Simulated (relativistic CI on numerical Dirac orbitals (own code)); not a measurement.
## Electric-dipole lines of Lr46+

Method of calculation: Dirac-Coulomb-Breit CI, separate exchange-only KLI orbitals for each configuration, model QED (radiative potential, 1s self-energy scaled to tabulated hydrogen-like ionisation energies), unscaled Slater integrals (own radial code, finite nucleus).

CI space (outside the closed core [Ar] 3d10): 4s2 4p6 4d10 4f11, 4s2 4p6 4d9 4f12, 4s2 4p6 4d10 4f10 5s, 4s2 4p6 4d8 4f13, 4s2 4p6 4d10 4f9 5s2, 4s2 4p6 4d10 4f10 5p, 4s2 4p5 4d10 4f12, 4s2 4p6 4d10 4f9 5s 5p, 4s2 4p6 4d10 4f10 5d, 4s2 4p6 4d9 4f11 5s, 4s2 4p6 4d10 4f9 5p2, 4s2 4p4 4d10 4f13, 4s2 4p6 4d9 4f10 5s2, 4s 4p6 4d10 4f12, 4s2 4p5 4d9 4f13, 4s2 4p6 4d10 4f10 6s, 4p6 4d10 4f13, 4s 4p6 4d9 4f13, 4s 4p5 4d10 4f13, 4s 4p6 4d10 4f11 5s, 4p6 4d10 4f12 5s, 4p6 4d10 4f12 5p. Levels of other configurations are missing.

| λ vac (Å) | Lower | Upper | A (s⁻¹) | log gf | S velocity/length |
| --- | --- | --- | --- | --- | --- |
| 25.888 | 4s2 4p6 4d10 4f11 4I°_15/2 [1] | 4s2 4p6 4d9 4f12 2I_13/2 [300] | 5.61e+11 | -0.10 | 0.82 |
| 26.412 | 4s2 4p6 4d10 4f11 4I°_15/2 [1] | 4s2 4p6 4d9 4f12 2I_13/2 [274] | 2.97e+11 | -0.36 | 0.83 |
| 27.044 | 4s2 4p6 4d10 4f11 4I°_15/2 [1] | 4s2 4p6 4d9 4f12 4H_13/2 [247] | 6.11e+12 | 0.97 | 0.87 |
| 27.116 | 4s2 4p6 4d10 4f11 2H°_11/2 [3] | 4s2 4p6 4d9 4f12 2G_9/2 [260] | 4.79e+12 | 0.72 | 0.90 |
| 27.152 | 4s2 4p6 4d10 4f11 4I°_13/2 [7] | 4s2 4p6 4d9 4f12 2I_13/2 [300] | 8.95e+11 | 0.14 | 0.98 |
| 27.308 | 4s2 4p6 4d10 4f11 2H°_9/2 [8] | 4s2 4p6 4d9 4f12 2G_7/2 [306] | 2.35e+12 | 0.32 | 0.89 |
| 27.415 | 4s2 4p6 4d10 4f11 4G°_11/2 [9] | 4s2 4p6 4d9 4f12 4F_9/2 [305] | 3.52e+12 | 0.60 | 0.90 |
| 27.420 | 4s2 4p6 4d10 4f11 4F°_7/2 [10] | 4s2 4p6 4d9 4f12 2G_7/2 [306] | 9.33e+11 | -0.08 | 1.02 |
| 27.432 | 4s2 4p6 4d10 4f11 4I°_13/2 [7] | 4s2 4p6 4d9 4f12 4H_11/2 [290] | 3.24e+12 | 0.64 | 0.88 |
| 27.432 | 4s2 4p6 4d10 4f11 4G°_9/2 [13] | 4s2 4p6 4d9 4f12 4F_7/2 [311] | 3.43e+12 | 0.49 | 0.92 |
| 27.449 | 4s2 4p6 4d10 4f11 2G°_9/2 [2] | 4s2 4p6 4d9 4f12 2F_7/2 [244] | 4.36e+12 | 0.60 | 0.90 |
| 27.457 | 4s2 4p6 4d10 4f11 2F°_7/2 [6] | 4s2 4p6 4d9 4f12 2D_5/2 [278] | 3.97e+12 | 0.43 | 0.95 |
| 27.514 | 4s2 4p6 4d10 4f11 2K°_15/2 [12] | 4s2 4p6 4d9 4f12 2K_15/2 [304] | 8.58e+11 | 0.19 | 0.98 |
| 27.520 | 4s2 4p6 4d10 4f11 4F°_7/2 [10] | 4s2 4p6 4d9 4f12 4F_5/2 [302] | 2.47e+12 | 0.23 | 0.93 |
| 27.536 | 4s2 4p6 4d10 4f11 2I°_11/2 [17] | 4s2 4p6 4d9 4f12 2H_9/2 [314] | 1.76e+12 | 0.30 | 0.87 |
| 27.556 | 4s2 4p6 4d10 4f11 4D°_7/2 [20] | 4s2 4p6 4d9 4f12 4P_5/2 [320] | 4.57e+12 | 0.49 | 0.96 |
| 27.603 | 4s2 4p6 4d10 4f11 2H°_9/2 [8] | 4s2 4p6 4d9 4f12 2H_9/2 [293] | 8.30e+11 | -0.02 | 0.98 |
| 27.603 | 4s2 4p6 4d10 4f11 2D°_5/2 [14] | 4s2 4p6 4d9 4f12 2P_3/2 [307] | 3.08e+12 | 0.15 | 0.94 |
| 27.623 | 4s2 4p6 4d10 4f11 2K°_15/2 [12] | 4s2 4p6 4d9 4f12 2I_13/2 [300] | 2.93e+12 | 0.67 | 0.84 |
| 27.645 | 4s2 4p6 4d10 4f11 2D°_5/2 [5] | 4s2 4p6 4d9 4f12 2P_3/2 [255] | 2.82e+12 | 0.11 | 0.96 |
| 27.715 | 4s2 4p6 4d10 4f11 2D°_5/2 [5] | 4s2 4p6 4d9 4f12 2F_7/2 [252] | 6.86e+11 | -0.20 | 1.09 |
| 27.729 | 4s2 4p6 4d10 4f11 2I°_13/2 [16] | 4s2 4p6 4d9 4f12 2I_11/2 [308] | 1.78e+12 | 0.39 | 0.86 |
| 27.790 | 4s2 4p6 4d10 4f11 2I°_11/2 [17] | 4s2 4p6 4d9 4f12 2I_11/2 [308] | 1.00e+12 | 0.14 | 0.98 |
| 27.799 | 4s2 4p6 4d10 4f11 2F°_7/2 [6] | 4s2 4p6 4d9 4f12 2G_9/2 [260] | 6.37e+11 | -0.13 | 1.19 |
| 27.819 | 4s2 4p6 4d10 4f11 4G°_11/2 [9] | 4s2 4p6 4d9 4f12 4H_11/2 [290] | 8.89e+11 | 0.09 | 1.03 |
| 27.850 | 4s2 4p6 4d10 4f11 2G°_9/2 [2] | 4s2 4p6 4d9 4f12 2G_9/2 [232] | 3.33e+12 | 0.59 | 1.00 |
| 27.936 | 4s2 4p6 4d10 4f11 2F°_7/2 [6] | 4s2 4p6 4d9 4f12 2F_7/2 [252] | 2.17e+12 | 0.31 | 1.01 |
| 27.979 | 4s2 4p6 4d10 4f11 2L°_17/2 [19] | 4s2 4p6 4d9 4f12 2K_15/2 [304] | 2.27e+12 | 0.63 | 0.83 |
| 28.006 | 4s2 4p6 4d10 4f11 4I°_11/2 [23] | 4s2 4p6 4d9 4f12 2G_9/2 [330] | 1.60e+12 | 0.27 | 0.88 |
| 28.109 | 4s2 4p6 4d10 4f11 2P°_3/2 [4] | 4s2 4p6 4d9 4f12 2P_3/2 [230] | 2.27e+12 | 0.03 | 0.99 |
| 28.231 | 4s2 4p6 4d10 4f11 4S°_3/2 [11] | 4s2 4p6 4d9 4f12 2D_3/2 [272] | 1.80e+12 | -0.07 | 0.98 |
| 28.269 | 4s2 4p6 4d10 4f11 2H°_11/2 [3] | 4s2 4p6 4d9 4f12 2H_11/2 [213] | 2.77e+12 | 0.60 | 0.99 |
| 28.337 | 4s2 4p6 4d10 4f11 2K°_13/2 [29] | 4s2 4p6 4d9 4f12 2H_11/2 [341] | 1.23e+12 | 0.25 | 0.84 |
| 28.352 | 4s2 4p6 4d10 4f11 4I°_15/2 [1] | 4s2 4p6 4d9 4f12 4I_15/2 [192] | 2.29e+12 | 0.65 | 0.98 |
| 28.402 | 4s2 4p6 4d10 4f11 2L°_17/2 [19] | 4s2 4p6 4d9 4f12 2L_17/2 [289] | 9.31e+11 | 0.31 | 0.95 |
| 28.483 | 4s2 4p6 4d10 4f11 2L°_15/2 [31] | 4s2 4p6 4d9 4f12 4K_13/2 [347] | 1.20e+12 | 0.31 | 0.81 |
| 28.538 | 4s2 4p6 4d10 4f11 4F°_7/2 [10] | 4s2 4p6 4d9 4f12 2F_7/2 [254] | 9.01e+11 | -0.06 | 1.01 |
| 28.577 | 4s2 4p6 4d10 4f11 2I°_13/2 [16] | 4s2 4p6 4d9 4f12 2I_13/2 [274] | 1.75e+12 | 0.48 | 0.96 |
| 28.613 | 4s2 4p6 4d10 4f11 2H°_9/2 [22] | 4s2 4p6 4d9 4f12 2H_9/2 [293] | 1.23e+12 | 0.18 | 0.98 |
| 28.620 | 4s2 4p6 4d10 4f11 4I°_13/2 [7] | 4s2 4p6 4d9 4f12 2I_13/2 [239] | 7.55e+11 | 0.11 | 0.98 |
| 28.741 | 4s2 4p6 4d10 4f11 2H°_9/2 [8] | 4s2 4p6 4d9 4f12 4G_9/2 [248] | 9.82e+11 | 0.09 | 1.00 |
| 28.998 | 4s2 4p6 4d10 4f11 2P°_3/2 [4] | 4s2 4p6 4d9 4f12 2D_5/2 [189] | 1.19e+12 | -0.05 | 1.02 |
| 29.055 | 4s2 4p6 4d10 4f11 2K°_15/2 [12] | 4s2 4p6 4d9 4f12 4K_15/2 [243] | 4.70e+11 | -0.02 | 0.98 |
| 29.106 | 4s2 4p6 4d10 4f11 2D°_5/2 [5] | 4s2 4p6 4d9 4f12 2F_7/2 [205] | 9.39e+11 | -0.02 | 1.06 |
| 29.255 | 4s2 4p6 4d10 4f11 2G°_9/2 [2] | 4s2 4p6 4d9 4f12 4G_11/2 [171] | 5.45e+11 | -0.08 | 1.10 |

Terms are leading LS components. Brackets give the number of a level in order of energy, since labels repeat. The list gives strong lines, with weight on those to low levels, among the lowest 400 of 9886 levels, so that lines to higher ones, which can be the strongest, are missing. Levels whose partners in the same complex of configurations lie outside the list can be far off, and so can their lines. Rates are taken at the computed energies, electric ones in the length gauge. A velocity-to-length ratio far from 1 marks an uncertain rate.

At this charge energies of transitions that change n are usually good to better than 1 %, and those within a shell (Δn = 0) to a few per cent.

LS names give the leading component of a level, which can be under half, so a name can repeat, a term be missing and a line seem to break the LS rules.

Cost: the calculation behind this needed 11 s of wall time on one thread (processor not recorded).
